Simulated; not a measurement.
Program: an electronic-structure code. Geometries: PBE0-D4/def2-TZVP. ΔE: electronic, gas phase. CCSD(T)/CBS is the MP2 limit (def2-TZVPP, def2-QZVPP) plus CCSD(T) − MP2 in def2-TZVPP, frozen cores. This one scheme is used for every species. DFT in def2-TZVPP. B3LYP here is the variant with VWN-RPA as its local correlation; programs differ in this. HSE06 is defined as in plane-wave codes. One conformer a species, not always the lowest.

Reaction (formal hydrolysis of a C–N bond): `C[SiH2]C(N)=O` + H₂O → `C[SiH2]C(=O)O` + NH₃

```
             level  ΔE (kcal/mol)  difference from CCSD(T)/CBS
            PBE-D4            0.8                          0.3
         revPBE-D4            1.1                          0.6
           BLYP-D4            0.4                         -0.1
         r2SCAN-D4            0.2                         -0.3
            B97M-V           -0.6                         -1.1
           PBE0-D4            1.0                          0.5
          B3LYP-D4            0.6                          0.1
        r2SCANh-D4            0.4                         -0.1
          HSE06-D4            1.0                          0.5
      CAM-B3LYP-D4            0.1                         -0.4
           ωB97X-V           -0.5                         -1.0
            B2PLYP           -0.2                         -0.7
          PBE-QIDH            0.5                          0.0
               PBE            0.3                         -0.2
            revPBE           -0.2                         -0.7
              BLYP           -0.6                         -1.1
            r2SCAN            0.1                         -0.4
              PBE0            0.6                          0.1
             B3LYP           -0.1                         -0.6
           r2SCANh            0.2                         -0.3
           r2SCAN0            0.4                         -0.1
             HSE06            0.6                          0.1
             BHLYP           -0.1                         -0.6
         CAM-B3LYP           -0.3                         -0.8
RPA@PBE/def2-TZVPP           -1.2                         -1.7
       HF/def2-SVP           -1.9                         -2.4
      MP2/def2-SVP           -1.5                         -2.0
     CCSD/def2-SVP           -2.1                         -2.6
  CCSD(T)/def2-SVP           -2.3                         -2.8
     HF/def2-TZVPP           -1.4                         -1.9
    MP2/def2-TZVPP            0.3                         -0.2
SCS-MP2/def2-TZVPP           -0.4                         -0.9
   CCSD/def2-TZVPP           -0.6                         -1.1
CCSD(T)/def2-TZVPP           -0.6                         -1.1
     HF/def2-QZVPP           -1.2                         -1.7
    MP2/def2-QZVPP            1.0                          0.5
SCS-MP2/def2-QZVPP            0.2                         -0.3
      HF/CBS(def2)           -1.2                         -1.7
     MP2/CBS(def2)            1.4                          0.9
    CCSD/CBS(def2)            0.4                         -0.1
       CCSD(T)/CBS            0.5                            0
```

Largest T1 diagnostic among the species: 0.015.

In def2-TZVPP, CCSD(T) changes the Hartree–Fock value by +0.8 kcal/mol (the triples alone add +0.0 kcal/mol) and MP2 changes it by +1.7 kcal/mol. At CCSD(T), def2-SVP lies −2.7 kcal/mol from the extrapolated value and def2-TZVPP −1.1 kcal/mol. The D4 term adds +0.7 kcal/mol with B3LYP and +0.4 kcal/mol with PBE0; it sums over pairs of atoms, weighted by their polarisabilities, and B3LYP, whose exchange is more repulsive, gets the larger term.

CCSD(T)/CBS has its own doubt, a few kJ/mol and more with outer-core shells, so smaller differences from it don't rank the levels.

Wall times of runs on species here (3 to 12 atoms): BLYP-D4/def2-TZVPP single point (4 runs), 0.2 to 2 s each; PBE-D4/def2-TZVPP single point (4 runs), 0.25 to 2.6 s each; CCSD(T)/def2-SVP single point (4 runs), 0.15 to 6 s each; wB97X-V/def2-TZVPP single point (4 runs), 0.5 to 8 s each; PBE0-D4/def2-TZVP relaxation (4 runs), 0.8 to 28 s each; CCSD(T)/def2-TZVPP single point (4 runs), 0.3 s to 3.2 min each. They ran on 2 to 4 threads of AMD EPYC 7R13 or Arm Neoverse V1 (where recorded). Some hosts were shared, so the times are rough. The program was a development build.
